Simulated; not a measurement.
Input (PBE-QIDH/def2-TZVPD):

Input:
```yaml
crystal:
  periodic: [false, false, false]
  atoms:
    - {symbol: B, position_ang: [0.95831041, -0.14168356, 0.02118926]}
    - {symbol: O, position_ang: [1.42895727, -0.36712114, -1.10614543]}
    - {symbol: Cl, position_ang: [-0.95430648, 0.21443452, 0.51430689]}
basis:
  gaussian:
    orbitals: def2-TZVPD
hamiltonian:
  xc: {name: PBE-QIDH}
total_charge: -1
magnetization: {spin_polarized: true, initial_magnetization: 1}
correlation: {electrons: outside_noble_gas}
```

End of the output:

```
integrals: 0.10 GiB planned
749 factors; integrals over basis functions are off by at most 9.9e-4 eV
mean field: 0.53 GiB planned
mean field evaluation 1: about -15232.6841 eV, gradient 1.6e1 eV
mean field evaluation 2: about -15232.6867 eV, gradient 1.6e1 eV
mean field evaluation 4: about -15234.1739 eV, gradient 2.4e0 eV
mean field evaluation 8: about -15234.2514 eV, gradient 2.3e-1 eV
mean field evaluation 16: about -15234.2535 eV, gradient 1.2e-3 eV
mean field -15234.25348240 eV, -559.8484893303 hartree, gradient 8.0e-6 eV, S^2 0.759692; 0 other end points of the search recorded, 0 dependent functions left out
7 core orbitals not correlated
reference -15234.25349723 eV, -559.8484898753 hartree; 9, 8 occupied and 107, 108 virtual orbitals, 749 factors
second order -15.95502946 eV of doubles, -0.00000000 eV of singles
Total energy: -15239.57184038 eV, -560.0439353813 hartree
```
